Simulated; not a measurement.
# A family of molecules: the vertical ionisation energy

One atom is swapped for its congeners: C3H9BO3 (trimethyl borate) `COB(OC)OC`; C3H9AlO3 `C[O][Al]([O]C)[O]C`; C3H9GaO3 `C[O][Ga]([O]C)[O]C`; C3H9InO3 `C[O][In]([O]C)[O]C`. All are singlets with charge 0.

Shapes, held fixed at every level: PBE0-D4/def2-TZVP. Programs: an electronic-structure code. Values in eV.

(1) How should the vertical ionisation energy change along the series?

Answers

(1) At CCSD(T)/def2-TZVPP the vertical ionisation energy falls at every step, from 10.68 to 9.93 eV. Every level shows the same order. For atoms past krypton def2 sets carry core potentials with scalar relativity. Relativity is left out for Ga unless named. Correlated rows may include outer-core shells of Ga, In, which these sets cover unevenly.

```
               level  C3H9BO3  C3H9AlO3  C3H9GaO3  C3H9InO3
       HF/def2-TZVPP     9.78      9.32      9.08      8.61
r2SCAN-D4/def2-TZVPP     9.77      9.26      9.17      8.89
  PBE0-D4/def2-TZVPP    10.15      9.74      9.64      9.39
  wB97X-V/def2-TZVPP    10.51     10.32     10.19      9.91
   B2PLYP/def2-TZVPP    10.38     10.18     10.08      9.87
  CCSD(T)/def2-TZVPP    10.68     10.51     10.27      9.93
```

Time and hardware: 20 timed runs behind this (inputs of 16 atoms) took 2.3 to 25 s of wall time each (median 7.8 s), on one NVIDIA H100 GPU, with 2 threads of AMD EPYC 7R13. The hosts and some GPUs were shared with other jobs. The program was a development build.
